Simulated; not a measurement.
U II, 91 electrons, occupied as [Rn] 5f3 7s2.

All-electron calculation, Dirac Kohn-Sham, PBE, spin-unpolarised, spherical densities, finite nucleus; open shells are shared between the two j in proportion to 2j + 1; Fermi nuclear charge, rms radius 5.8571 fm. Program: a radial shooting solver on a logarithmic mesh with Libxc functionals.

Energy parts (eV):
| part | energy |
|---|---|
| total | -763678.24 |
| kinetic | 933782.65 |
| electron-nucleus | -1968735.22 |
| Hartree | 284285.72 |
| exchange-correlation | -13011.40 |

Orbitals (lengths in bohr, moments of r in powers of bohr; <r^-3> diverges for s and p1/2; r(max) is where P^2 peaks):
orbital,occ.,eigenvalue (eV),<r^-3>,r(max)
1s1/2,2,-115652.9,-,0.008131
2s1/2,2,-21607.42,-,0.04858
2p1/2,2,-20858.26,-,0.03464
2p3/2,4,-17031.59,35330,0.04357
3s1/2,2,-5459.906,-,0.1371
3p1/2,2,-5114.154,-,0.1268
3p3/2,4,-4232.532,8763,0.1446
3d3/2,4,-3676.503,1559,0.1112
3d5/2,6,-3497.560,1200,0.1159
4s1/2,2,-1396.428,-,0.3051
4p1/2,2,-1239.647,-,0.3009
4p3/2,4,-1009.831,2310,0.3354
4d3/2,4,-757.8639,385.4,0.3232
4d5/2,6,-715.5783,288.7,0.3331
4f5/2,6,-384.5341,71.16,0.2835
4f7/2,8,-373.5196,66.60,0.2878
5s1/2,2,-315.6422,-,0.6346
5p1/2,2,-254.6693,-,0.6529
5p3/2,4,-200.3744,543.7,0.7247
5d3/2,4,-110.6773,74.74,0.7840
5d5/2,6,-102.6247,55.19,0.8076
6s1/2,2,-54.9184,-,1.353
6p1/2,2,-37.2569,-,1.475
6p3/2,4,-28.2924,86.24,1.667
5f5/2,1.28571,-11.0185,5.821,1.052
5f7/2,1.71429,-10.1705,5.280,1.074
7s1/2,2,-9.9017,-,3.307
6d3/2,0,-9.0877,5.988,2.260
6d5/2,0,-8.4609,4.232,2.363
7p1/2,0,-6.5200,-,3.950
7p3/2,0,-5.5004,10.18,4.460

The highest occupied level is 7s1/2 at -9.902 eV. For comparison, the ionisation energy in NIST's Atomic Spectra Database is 11.6 eV (measured). In exact Kohn-Sham theory the highest level is minus the ionisation energy, but local and semilocal functionals leave it too shallow, through self-interaction and a potential that decays too fast; potentials with the right tail come closer. The density falls to 0.001 e/bohr^3 at r = 4.98 bohr. Summed over all electrons, <r^2> = 84.04 bohr^2, which gives a Langevin (diamagnetic) susceptibility term of -66.6 x 10^-6 cm^3/mol.

Beside tabulated values, note that spin-unpolarised runs miss the spin-polarisation part of the exchange energy of open shells.

Run time: the calculation behind this needed 0.22 s on one thread (processor not recorded).
